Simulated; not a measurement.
Reaction (hydrogenolysis of a Ge–N bond): `[NH2][GeH2][CH2]F` + H₂ → `F[CH2][GeH3]` + NH₃

Computed with an electronic-structure code on PBE0-D4/def2-TZVP structures; ΔE is electronic, products minus reactants. CBS: MP2 limit from def2 TZ/QZ plus the TZ coupled-cluster correction, frozen cores. This one scheme is used for every species. DFT in def2-TZVPP. For Ge outer-core shells are correlated without core-valence functions, which leaves a few kJ/mol of doubt a bond. Scalar relativity is left out up to krypton. Each species was taken in one conformer, which may not be the lowest.

`[NH2][GeH2][CH2]F`:

Cartesian coordinates in Å:
```
N 1.509 0.951 0.387
Ge -0.127 0.690 -0.410
C -0.954 -1.053 0.043
F -0.095 -2.083 -0.326
H 2.201 0.264 0.121
H 1.477 0.997 1.396
H 0.095 0.753 -1.928
H -1.066 1.808 0.078
H -1.137 -1.133 1.119
H -1.904 -1.194 -0.481
```

H₂:

```xyz
2

H    -0.277    0.246    0.040
H     0.277   -0.246   -0.040
```

`F[CH2][GeH3]`:

```xyz
8

F     0.578    0.601   -1.780
C     0.055    0.873   -0.525
Ge   -0.075   -0.786    0.538
H    -0.931    1.327   -0.655
H     0.708    1.598   -0.031
H     1.322   -1.400    0.708
H    -0.656   -0.431    1.917
H    -1.001   -1.783   -0.172
```

NH₃:

Cartesian coordinates in Å:
```
N 0.013 0.038 -0.279
H -0.903 -0.279 0.014
H 0.683 -0.652 0.039
H 0.207 0.894 0.226
```

```json
{"level": "PBE-D4", "ΔE (kcal/mol)": "-4.9", "difference from CCSD(T)/CBS": "-0.6"}
{"level": "BLYP-D4", "ΔE (kcal/mol)": "-4.0", "difference from CCSD(T)/CBS": "0.3"}
{"level": "B97M-V", "ΔE (kcal/mol)": "-6.4", "difference from CCSD(T)/CBS": "-2.1"}
{"level": "PBE0-D4", "ΔE (kcal/mol)": "-5.5", "difference from CCSD(T)/CBS": "-1.2"}
{"level": "B2PLYP", "ΔE (kcal/mol)": "-4.9", "difference from CCSD(T)/CBS": "-0.6"}
{"level": "PBE-QIDH", "ΔE (kcal/mol)": "-4.8", "difference from CCSD(T)/CBS": "-0.5"}
{"level": "LC-ωPBE", "ΔE (kcal/mol)": "-5.9", "difference from CCSD(T)/CBS": "-1.6"}
{"level": "RPA@PBE/def2-TZVPP", "ΔE (kcal/mol)": "-4.0", "difference from CCSD(T)/CBS": "0.3"}
{"level": "HF/def2-TZVPP", "ΔE (kcal/mol)": "-7.3", "difference from CCSD(T)/CBS": "-3.0"}
{"level": "SCS-MP2/def2-TZVPP", "ΔE (kcal/mol)": "-3.3", "difference from CCSD(T)/CBS": "1.0"}
{"level": "CCSD(T)/CBS", "ΔE (kcal/mol)": "-4.3", "difference from CCSD(T)/CBS": "0"}
```

(1) What do rigid-rotor, harmonic-oscillator terms from PBE0-D4/def2-TZVP frequencies (298.15 K, 1 bar) make of the CCSD(T)/CBS value? (Best estimate.)

Largest T1 diagnostic among the species: 0.011.

Results:

(1) The calculation gave: ΔZPE = +3.7 kcal/mol, ΔH = -1.3 kcal/mol, ΔS = 25 J/(mol·K), ΔG = -3.1 kcal/mol.

The D4 term adds +1.6 kcal/mol with B3LYP and +0.9 kcal/mol with PBE0; it sums over pairs of atoms, weighted by their polarisabilities, and B3LYP, whose exchange is more repulsive, gets the larger term. In def2-TZVPP, CCSD(T) changes the Hartree–Fock value by +3.2 kcal/mol (the triples alone add +0.8 kcal/mol) and MP2 changes it by +4.7 kcal/mol.

B3LYP here is the variant with VWN-RPA as its local correlation; programs differ in this.

CCSD(T)/CBS has its own doubt, a few kJ/mol and more with outer-core shells, so smaller differences from it don't rank the levels.

Wall times of runs on species here (2 to 10 atoms): BLYP-D4/def2-TZVPP single point (4 runs), 0.1 to 1.8 s each; PBE0-D4/def2-TZVPP single point (4 runs), 0.05 to 2.6 s each; LC-wPBE/def2-TZVPP single point (3 runs), 0.75 to 2.4 s each; B97M-V/def2-TZVPP single point (4 runs), 0.15 to 9 s each; CCSD(T)/def2-TZVPP single point (4 runs), 0.1 s to 2.4 min each; PBE0-D4/def2-TZVP vibrational analysis (4 runs), 0.15 s to 1.9 min each. They ran on 2 to 4 threads of AMD EPYC 7R13 or Arm Neoverse V1 (where recorded). Some hosts were shared with other jobs. The program was a development build.
